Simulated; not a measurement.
`N[SiH2][CH2][GaH2]` + `C#CO` → `OC#C[CH2][GaH2]` + `N[SiH3]`  (formal exchange of groups at a C–Si bond)

Computed with an electronic-structure code on PBE0-D4/def2-TZVP structures; ΔE is electronic, products minus reactants. CCSD(T)/CBS adds triple-zeta CCSD(T) − MP2 to the extrapolated MP2 energy (def2 sets, frozen cores). This one scheme is used for every species. Functionals use def2-TZVPP. B3LYP here is the variant with VWN-RPA as its local correlation; programs differ in this. HSE06 is defined as in plane-wave codes. For Ga outer-core shells are correlated without core-valence functions, which leaves a few kJ/mol of doubt a bond. Scalar relativity is left out up to krypton. Each species was taken in one conformer, which may not be the lowest.

`N[SiH2][CH2][GaH2]`:

Cartesian coordinates in Å:
```
N 2.074 0.073 -1.065
Si 0.750 -0.564 -0.165
C -0.543 0.742 0.119
Ga -2.220 0.036 0.863
H 2.568 0.881 -0.723
H 2.709 -0.564 -1.520
H 0.219 -1.697 -0.974
H 1.115 -1.129 1.173
H -0.752 1.230 -0.837
H -0.136 1.482 0.817
H -3.373 -0.409 -0.108
H -2.411 -0.081 2.419
```

`C#CO`:

Cartesian coordinates in Å:
```
C -1.037 -0.387 -0.116
C 0.043 0.051 0.162
O 1.191 0.535 0.536
H -1.993 -0.776 -0.368
H 1.796 0.577 -0.214
```

`OC#C[CH2][GaH2]`:

Cartesian coordinates in Å:
```
O 0.905 2.719 -1.350
C 0.599 1.497 -0.993
C 0.352 0.345 -0.756
C 0.030 -1.017 -0.403
Ga -0.733 -1.194 1.423
H 0.694 3.331 -0.636
H 0.912 -1.667 -0.444
H -0.698 -1.456 -1.097
H -0.920 0.071 2.332
H -1.141 -2.629 1.925
```

`N[SiH3]`:

Z-matrix (Å, degrees):
```
Si
N 1 1.720
H 1 1.486 2 107.9
H 1 1.494 2 116.0 3 -120.3
H 1 1.486 2 107.9 3 119.4
H 2 1.007 1 119.6 3 -168.6
H 2 1.007 1 119.6 3 49.2
```

| level | ΔE (kJ/mol) | difference from CCSD(T)/CBS |
| --- | --- | --- |
| PBE-D4 | 34.8 | -9.8 |
| r2SCAN-D4 | 40.1 | -4.5 |
| B3LYP-D4 | 35.9 | -8.7 |
| BHLYP-D4 | 38.1 | -6.5 |
| PBE-QIDH | 39.0 | -5.6 |
| revPBE | 30.9 | -13.7 |
| r2SCAN0 | 39.2 | -5.4 |
| HSE06 | 33.7 | -10.9 |
| BHLYP | 33.1 | -11.5 |
| CAM-B3LYP | 33.5 | -11.1 |
| RPA@PBE/def2-TZVPP | 39.7 | -4.9 |
| HF/def2-SVP | 22.7 | -21.9 |
| CCSD(T)/def2-SVP | 28.5 | -16.1 |
| HF/def2-TZVPP | 32.2 | -12.4 |
| CCSD/def2-TZVPP | 41.6 | -3.0 |
| SCS-MP2/def2-QZVPP | 40.9 | -3.7 |
| CCSD(T)/CBS | 44.6 | 0 |

Largest T1 diagnostic among the species: 0.013.

At CCSD(T), def2-SVP lies −16.1 kJ/mol from the extrapolated value and def2-TZVPP −1.8 kJ/mol. From BLYP to BHLYP (50 % exact exchange), in def2-TZVPP and without D4, ΔE moves by +3.9 kJ/mol.

CCSD(T)/CBS has its own doubt, a few kJ/mol and more with outer-core shells, so smaller differences from it don't rank the levels.

Wall-clock times of runs on species here (5 to 12 atoms): PBE-D4/def2-TZVPP single point (4 runs), 0.5 to 2.5 s each; BHLYP-D4/def2-TZVPP single point (4 runs), 0.55 to 3.4 s each; r2SCAN-D4/def2-TZVPP single point (4 runs), 1 to 4.8 s each; PBE0-D4/def2-TZVP relaxation (4 runs), 3.5 s to 2 min each; CCSD(T)/def2-TZVPP single point (4 runs), 2.7 s to 2.9 min each; CCSD(T)/def2-QZVPP single point (2 runs), 33 to 49 s each. They ran on 4 threads of AMD EPYC 9R45 or Arm Neoverse V2. The hosts were shared, and the program was a development build.
